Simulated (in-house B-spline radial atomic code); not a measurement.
## Ionising At XIX (At18+) with different functionals

Computed with an all-electron radial atomic-structure program (B-spline basis): scalar-relativistic (spin-free X2C) Hamiltonian, Fermi nucleus of rms radius 5.53912 fm, spin-polarised at highest spin, spherical fractional occupations for the functionals. The ionisation energy is the difference of two self-consistent energies, [Kr] 4d10 4f14 5s2 5p5 → [Kr] 4d10 4f14 5s2 5p4, without Breit or QED terms; ε is the level of the shell that loses the electron (its least bound occupied spin orbital). There is no spin-orbit coupling in this Hamiltonian.

Hybrids are left out here: with spherical fractional occupations of an open shell their exact exchange keeps a self-interaction that integer-occupation calculations don't have.

```csv
method,rung,ΔSCF (eV),-ε(5p) (eV)
RPBE,GGA,476.34,463.12
OLYP,GGA,476.96,463.94
PW91,GGA,476.87,463.54
r2SCAN,meta-GGA,477.08,464.28
SCAN,meta-GGA,477.43,463.93
```

Question: How do they compare with the NIST value?

Answer: NIST lists 481 eV ± 24 (tabulated theory, ground level to ground level). Errors run from -4.66 to -3.57 eV; all lie within about twice that uncertainty, so the table can't rank the methods.

Timing: 5 timed runs behind this needed 0.44 to 0.74 s of wall time each (median 0.69 s), on one thread (processor not recorded).
